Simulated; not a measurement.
Reactions of C2H6ClNSi, SMILES `NC=C[SiH2]Cl`.

Calculated with an electronic-structure code (gas phase, PBE0-D4/def2-TZVP geometries, no zero-point term in ΔE). CCSD(T)/CBS adds triple-zeta CCSD(T) − MP2 to the extrapolated MP2 energy (def2 sets, frozen cores). This one scheme is used for every species. Double bonds are as drawn, so ΔE can hold a change between cis and trans. Elements past krypton have def2 core potentials. For Ag, I outer-core shells are correlated without core-valence functions, which leaves a few kJ/mol of doubt a bond. One conformer a species, not always the lowest.

**Question.** Order these by ΔE at CCSD(T)/CBS, lowest first. (An estimate is asked.)
A. `N/C=C/[SiH2]Cl` → `C/C=N\[SiH2]Cl`
B. `N/C=C/[SiH2]Cl` → `C=CN[SiH2]Cl`
C. `N/C=C/[SiH2]Cl` → `C=C[SiH](N)Cl`
D. `N/C=C/[SiH2]Cl` → `N=C([SiH3])CCl`
E. `N/C=C/[SiH2]Cl` + `O[SiH](F)F` → `O[SiH](F)[SiH2]Cl` + `N/C=C\F`
F. `N/C=C/[SiH2]Cl` + `[Ag][I]` → `N/C=C\[SiH2]I` + `[Cl][Ag]`
G. `N/C=C/[SiH2]Cl` + H₂ → `N/C=C/[SiH3]` + HCl
H. `N/C=C/[SiH2]Cl` + H₂S → `N/C=C\S` + `[SiH3]Cl`

**Answer.** C (-0.99 eV), B (-0.44 eV), A (-0.34 eV), H (+0.60 eV), F (+0.78 eV), G (+0.90 eV), D (+1.92 eV), E (+2.96 eV).

Largest T1 diagnostic: 0.018, for `[Cl][Ag]`.

Wall-clock times of runs on species here (2 to 11 atoms): PBE0-D4/def2-TZVP relaxation (17 runs), 0.15 to 45 s each; PBE0-D4/def2-TZVP vibrational analysis (13 runs), 0.15 s to 2.9 min each. They ran on 2 to 4 threads of various Arm Neoverse and Intel Xeon processors (where recorded). Some hosts were shared, so the times are rough. The program was a development build.
